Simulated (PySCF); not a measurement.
From one molecule to another.

First species: C4H10FNSi2.
SMILES: `C=C[Si@@H]1CC[Si@H](F)N1`

Second species: C5H8O.
Structure used (PBE0-D3(BJ)/def2-SVP), in Å, numbered top down from 1:
```
atom  x, y, z in Å
C1    -3.227   -0.070    0.140
C2    -1.990   -0.489    0.074
C3    -0.749   -0.900   -0.002
C4     0.409   -0.021   -0.365
O5     1.434   -0.209    0.566
C6     2.584    0.518    0.267
H7    -3.656    0.294    1.080
H8    -3.877   -0.074   -0.741
H9    -0.513   -1.954    0.192
H10    0.765   -0.286   -1.385
H11    0.086    1.039   -0.405
H12    2.393    1.610    0.245
H13    3.328    0.310    1.048
H14    3.014    0.232   -0.715
```

Levels: PBE0/def2-SVPD for HOMO energy, LUMO energy, HOMO–LUMO gap and static isotropic polarisability; TDDFT PBE0/def2-SVPD for lowest singlet excitation. Geometries: PBE0-D3(BJ)/def2-SVP. All species are isolated and taken at one optimised geometry, non-relativistic unless stated; the electronic structure was computed with PySCF and density fitting.

Dipoles, sizes and rotational constants follow the conformer. The torsions of the flexible species, by atom-mapped SMILES:
- `[CH2:1]=[C:2]=[CH:3][CH2:4][O:5][CH3:6]`: C2–C3–C4–O5 131°, C3–C4–O5–C6 177°

The conformers of `C=C[Si@@H]1CC[Si@H](F)N1` aren't listed.

```
                       property  column X  column Y
                    HOMO energy  -7.64 eV  -7.34 eV
                    LUMO energy  -0.51 eV   0.17 eV
                  HOMO–LUMO gap   7.13 eV   7.51 eV
      lowest singlet excitation   5.88 eV   5.77 eV
static isotropic polarisability  100.6 au   71.7 au
```

Task: Which column belongs to which species?

Result: Column X is the first species and column Y the second. The first has 18 atoms and 78 electrons, the second 14 and 46.

Task: How does each property change from the first species to the second?

Result: HOMO energy +0.30 eV; LUMO energy +0.68 eV; HOMO–LUMO gap +0.38 eV; lowest singlet excitation -0.11 eV; static isotropic polarisability -28.9 au.

On the first: The polarisability is 14.91 Å³ as a volume (1 au = 0.148185 Å³), or 1.29 au for each of the 78 electrons. S1 lies 1.25 eV below the HOMO–LUMO gap; its leading configuration is HOMO→LUMO, weight 0.88.

On the second: The principal polarisabilities are 53.5, 56.0 and 105.7 au; their mean is the isotropic value. The polarisability is 10.63 Å³ as a volume (1 au = 0.148185 Å³), or 1.56 au for each of the 46 electrons.

Time and hardware: of two timed runs behind this (TDDFT PBE0/def2-SVPD; inputs of 14 to 18 atoms), the shorter needed 56 s of wall time and the longer 1.9 min, on one thread of Arm Neoverse V2 or Intel Xeon Platinum 8581C. The hosts were shared with other jobs.
